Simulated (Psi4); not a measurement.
CCl$_{3}$ (SMILES Cl[C-](Cl)Cl), charge -1, singlet, at a GFN2-xTB geometry (a gas-phase anion, which may not be bound at this level). Base run: HF/6-31G** (Psi4).

The Psi4 input:
```
memory 2 GB

molecule mol {
-1 1
C    -0.011093   -0.010052    0.658198
Cl    0.000761    1.668324   -0.051984
Cl    1.445327   -0.832289   -0.065826
Cl   -1.442173   -0.832488   -0.114495
}

set {
  basis 6-31g**
  reference rhf
  stability_analysis check
  scf_type pk
}

energy('scf')
print_variables()
```

The bond that is stretched is that between atoms 3 and 1. A test that says stable can miss a lower solution.

Variants of this job, named by their change:

```tsv
change	ΔE vs base (eV)	<S^2>
base	0.00	0.000
stability_analysis = follow; reference = uhf	0.00	0.000
bond × 1.25	0.21	0.000
stability_analysis = follow; reference = uhf; bond × 1.25	0.18	0.228
bond × 1.5	0.53	0.000
stability_analysis = follow; reference = uhf; bond × 1.5	0.41	0.406
bond × 1.8	0.79	0.000
stability_analysis = follow; reference = uhf; bond × 1.8	0.61	0.468
bond × 2.2	0.96	0.000
stability_analysis = follow; reference = uhf; bond × 2.2	0.76	0.493
bond × 3.0	1.07	0.000
stability_analysis = follow; reference = uhf; bond × 3.0	0.87	0.496
```

Psi4 reported an instability in these rows: stability_analysis = follow; reference = uhf; bond × 1.25; stability_analysis = follow; reference = uhf; bond × 1.5; stability_analysis = follow; reference = uhf; bond × 1.8; stability_analysis = follow; reference = uhf; bond × 2.2; stability_analysis = follow; reference = uhf; bond × 3.0 (restricted rows aren't judged here).

A gas-phase anion may not be bound at this level; its values then depend on the basis.

Where a bond breaks into two radicals, a solution with restricted orbitals usually stops being the lowest and lies too high; an unrestricted one lies lower at the price of spin contamination, which <S^2> shows.
